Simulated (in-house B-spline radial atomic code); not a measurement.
**Ionising Mt V (Mt4+) with different functionals**

Computed with a B-spline radial code for spherical atoms: four-component Dirac-Coulomb Hamiltonian, Fermi nucleus of rms radius 6.01962 fm, spin-restricted, spherical fractional occupations for the functionals. The ionisation energy is the difference of two self-consistent energies, [Rn] 5f14 6d5 → [Rn] 5f14 6d4, without Breit or QED terms; ε is the level of the shell that loses the electron (mean over j). The electron is taken from both j subshells in proportion to 2j + 1, so the result is a j average, not the step between ground levels.

Hybrids are left out here: with spherical fractional occupations of an open shell their exact exchange keeps a self-interaction that integer-occupation calculations don't have.

```json
{"method": "LDA VWN5", "rung": "LDA", "ΔSCF (eV)": "52.84", "-ε(6d) (eV)": "46.55"}
{"method": "relativistic LDA", "rung": "LDA", "ΔSCF (eV)": "52.85", "-ε(6d) (eV)": "46.55"}
{"method": "LDA PW92", "rung": "LDA", "ΔSCF (eV)": "52.84", "-ε(6d) (eV)": "46.54"}
{"method": "LDA exchange-only", "rung": "LDA", "ΔSCF (eV)": "51.26", "-ε(6d) (eV)": "44.99"}
{"method": "PBE", "rung": "GGA", "ΔSCF (eV)": "52.44", "-ε(6d) (eV)": "46.16"}
{"method": "PBEsol", "rung": "GGA", "ΔSCF (eV)": "52.52", "-ε(6d) (eV)": "46.24"}
{"method": "BLYP", "rung": "GGA", "ΔSCF (eV)": "52.35", "-ε(6d) (eV)": "46.06"}
{"method": "RPBE", "rung": "GGA", "ΔSCF (eV)": "52.33", "-ε(6d) (eV)": "46.06"}
{"method": "PW91", "rung": "GGA", "ΔSCF (eV)": "?", "-ε(6d) (eV)": "?"}
{"method": "BP86", "rung": "GGA", "ΔSCF (eV)": "52.59", "-ε(6d) (eV)": "46.31"}
{"method": "AM05", "rung": "GGA", "ΔSCF (eV)": "?", "-ε(6d) (eV)": "?"}
{"method": "OLYP", "rung": "GGA", "ΔSCF (eV)": "52.46", "-ε(6d) (eV)": "46.17"}
```

(1) What does PW91 give?

(2) What does AM05 give?

(3) How do they compare with the NIST value?

Results:

(1) ΔSCF 52.54 eV, and -ε(6d) = 46.26 eV.

(2) ΔSCF 52.52 eV, and -ε(6d) = 46.24 eV.

(3) NIST lists 50 eV ± 1.9 (tabulated theory, ground level to ground level). Errors run from +1.26 to +2.85 eV; all lie within about twice that uncertainty, so the table can't rank the methods.

Run times: 12 timed runs behind this took 2 to 2.3 s of wall time each (median 2.1 s), on one thread (processor not recorded).
